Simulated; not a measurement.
Values are calculated unless marked as measured or tabulated.
Task: Orbital eigenvalues (eV) of the hassium ion Hs3+, [Rn] 5f14 6d4 7s1, of relativity; Dirac values are averaged over j with weights 2j + 1. Spin-unpolarised spherical Kohn-Sham, PBE, point nucleus unless stated (finite: rms radius 5.9666 fm), a radial shooting solver on a logarithmic mesh with Libxc functionals. A level marked "c x" has the speed of light scaled by that factor and shares open shells by 2j + 1; other Dirac levels either fill j = l - 1/2 first or share by 2j + 1.

| shell | non-rel. |
|---|---|
| 4s | -1868.9 |
| 4p | -1699.2 |
| 4d | -1380.3 |
| 4f | -931.66 |
| 5s | -460.62 |
| 5p | -387.91 |
| 5d | -256.57 |
| 6s | -94.663 |
| 5f | -91.975 |
| 6p | -71.873 |
| 6d | -36.837 |
| 7s | -26.718 |

Give the values at the level "Dirac, c x 3".

Result: 
shell  Dirac, c x 3  change of magnitude (%)
4s          -1923.3                    +2.91
4p          -1721.8                    +1.33
4d          -1380.2                    -0.01
4f          -924.44                    -0.77
5s          -475.74                    +3.28
5p          -393.59                    +1.47
5d          -255.99                    -0.23
6s          -97.453                    +2.95
5f          -90.130                    -2.01
6p          -72.587                    +0.99
6d          -36.538                    -0.81
7s          -27.185                    +1.75

Of two timed runs behind this, the shorter needed 0.13 s of wall time and the longer 0.22 s, on one thread (processor not recorded).
